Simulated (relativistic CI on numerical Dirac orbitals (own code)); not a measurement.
Sensitivity of the levels of Ds70+ to α and to the nuclear radius

These numbers are calculated, not measured: Dirac-Coulomb-Breit CI, KLI orbitals optimised for each configuration, derivatives by finite differences, unscaled Slater integrals, QED left out (own radial code, finite nucleus).

Configuration list (outside the closed core [Ar] 3d10 4s2): 4p⁶4d⁴, 4p⁶4d³4f, 4p⁶4d²4f², 4p⁵4d⁵, 4p⁶4d²5s². Levels of other configurations are missing.

With x = (α/α₀)² − 1 an excitation energy changes as ω = ω₀ + qx; K = 2q/ω₀ is the relative enhancement. Terms are leading LS components, so labels can repeat. The field-shift factor is F = δν/δ⟨r²⟩ for the transition from the lowest level.

Lowest level 4p⁶4d⁴ ³P0.

| Level | ω₀ (cm⁻¹) | q (cm⁻¹) | F (GHz/fm²) |
| --- | --- | --- | --- |
| 4p⁶4d⁴ ⁵D1 | 1111311 | 1.224e+06 | 301 |
| 4p⁶4d⁴ ¹G4 | 1184596 | 1.218e+06 | 305 |
| 4p⁶4d⁴ ¹D2 | 1207385 | 1.226e+06 | 307 |
| 4p⁶4d⁴ ³F3 | 1223759 | 1.224e+06 | 308 |
| 4p⁶4d⁴ ⁵D2 | 2268111 | 2.444e+06 | 604 |
| 4p⁶4d⁴ ⁵D0 | 2273177 | 2.449e+06 | 605 |
| 4p⁶4d⁴ ³H4 | 2294756 | 2.444e+06 | 606 |
| 4p⁶4d⁴ ⁵D3 | 2304409 | 2.448e+06 | 607 |
| 4p⁶4d⁴ ³H5 | 2326483 | 2.439e+06 | 607 |
| 4p⁶4d⁴ ¹I6 | 2346945 | 2.436e+06 | 608 |
| 4p⁶4d⁴ ³D1 | 2357526 | 2.45e+06 | 611 |
| 4p⁶4d⁴ ³F3 | 2368244 | 2.442e+06 | 610 |
| 4p⁶4d⁴ ³G4 | 2380074 | 2.443e+06 | 611 |
| 4p⁶4d⁴ ³F2 | 2387633 | 2.446e+06 | 612 |
| 4p⁶4d⁴ ³F2 | 2455687 | 2.449e+06 | 617 |
| 4p⁶4d⁴ ³F4 | 2487880 | 2.449e+06 | 619 |
| 4p⁶4d⁴ ¹D2 | 2565962 | 2.457e+06 | 625 |
| 4p⁶4d⁴ ¹S0 | 2666346 | 2.465e+06 | 633 |
| 4p⁶4d⁴ ⁵D4 | 3455377 | 3.671e+06 | 911 |
| 4p⁶4d⁴ ⁵D3 | 3459334 | 3.671e+06 | 911 |
| 4p⁶4d⁴ ³D1 | 3487424 | 3.672e+06 | 913 |
| 4p⁶4d⁴ ³G5 | 3503691 | 3.669e+06 | 913 |
| 4p⁶4d⁴ ³H6 | 3508167 | 3.665e+06 | 913 |

At this charge energies of transitions that change n are usually good to better than 1 %, and those within a shell (Δn = 0) to a few per cent.

Question: Which transition from the lowest level has the largest |K|?

Answer: 4p⁶4d⁴ ⁵D1 at 1111311 cm⁻¹, K = 2.2.
